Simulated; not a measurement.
Reactions of GaH8NSi2, SMILES `[NH2][GaH][SiH2][SiH3]`.

Calculated with an electronic-structure code (gas phase, PBE0-D4/def2-TZVP geometries, no zero-point term in ΔE). CCSD(T)/CBS adds triple-zeta CCSD(T) − MP2 to the extrapolated MP2 energy (def2 sets, frozen cores). This one scheme is used for every species. DFT in def2-TZVPP. def2 core potentials past Kr. For Br, Ga, Ge, Sn outer-core shells are correlated without core-valence functions, which leaves a few kJ/mol of doubt a bond. Scalar relativity is left out up to krypton. One conformer a species, not always the lowest. Close contacts that the SMILES don't draw, and that count in the energies: Al···F 1.96 Å in `F[CH](F)[AlH2]`.

```csv
reaction,CCSD(T)/CBS(def2) (kcal/mol)
`[NH2][GaH][SiH2][SiH3]` + H₂ → `[NH2][GaH2]` + `[SiH3][SiH3]`,2.6
`[NH2][GaH][SiH2][SiH3]` + `[NH2][AlH][OH]` → `[NH2][AlH][O][SiH2][SiH3]` + `[NH2][GaH2]`,?
`[NH2][GaH][SiH2][SiH3]` + `F[CH](F)[AlH2]` → `FC(F)[SiH2][SiH3]` + `[NH2][GaH][AlH2]`,2.2
`[NH2][GaH][SiH2][SiH3]` + `O=C[SiH2][SiH3]` → `[SiH3][SiH2][SiH2][SiH3]` + `[NH2][GaH][CH]=O`,3.6
`[NH2][GaH][SiH2][SiH3]` + `CC=N` → `N=C[CH2][GaH][NH2]` + `[SiH3][SiH3]`,7.7
`[NH2][GaH][SiH2][SiH3]` + `N=[CH][SnH3]` → `N=[CH][GaH][NH2]` + `[SiH3][SiH2][SnH3]`,-5.2
`[NH2][GaH][SiH2][SiH3]` + `CBr` → `[SiH3][SiH2]Br` + `[CH3][GaH][NH2]`,-27.6
`[NH2][GaH][SiH2][SiH3]` + `O[SiH2]C(F)F` → `[NH2][GaH][SiH2]O` + `FC(F)[SiH2][SiH3]`,?
`[NH2][GaH][SiH2][SiH3]` + `O=C[SiH](O)O` → `O[SiH](O)[SiH2][SiH3]` + `[NH2][GaH][CH]=O`,10.2
`[NH2][GaH][SiH2][SiH3]` + `C#[C][GeH3]` → `C#[C][GeH2][GaH][NH2]` + `[SiH3][SiH3]`,?
```

Question: Fill in the missing values. (Estimate.)

Answer: the program gave: `[NH2][GaH][SiH2][SiH3]` + `[NH2][AlH][OH]` → `[NH2][AlH][O][SiH2][SiH3]` + `[NH2][GaH2]`: -17.5 kcal/mol; `[NH2][GaH][SiH2][SiH3]` + `O[SiH2]C(F)F` → `[NH2][GaH][SiH2]O` + `FC(F)[SiH2][SiH3]`: +6.5 kcal/mol; `[NH2][GaH][SiH2][SiH3]` + `C#[C][GeH3]` → `C#[C][GeH2][GaH][NH2]` + `[SiH3][SiH3]`: -3.2 kcal/mol.

Largest T1 diagnostic: 0.016, for `[NH2][GaH][CH]=O`.

Wall times of runs on species here (2 to 14 atoms): PBE0-D4/def2-TZVPP single point (26 runs), 0.05 to 5 s each on 2 to 4 threads, plus one NVIDIA H100 GPU for one of the runs; PBE0-D4/def2-TZVP vibrational analysis (18 runs), 0.15 s to 3.4 min each on 2 to 4 threads, plus one NVIDIA H100 GPU for one of the runs. They ran on various AMD EPYC, Arm Neoverse and Intel Xeon processors (where recorded). Some hosts and some GPUs were shared, and the program was a development build.
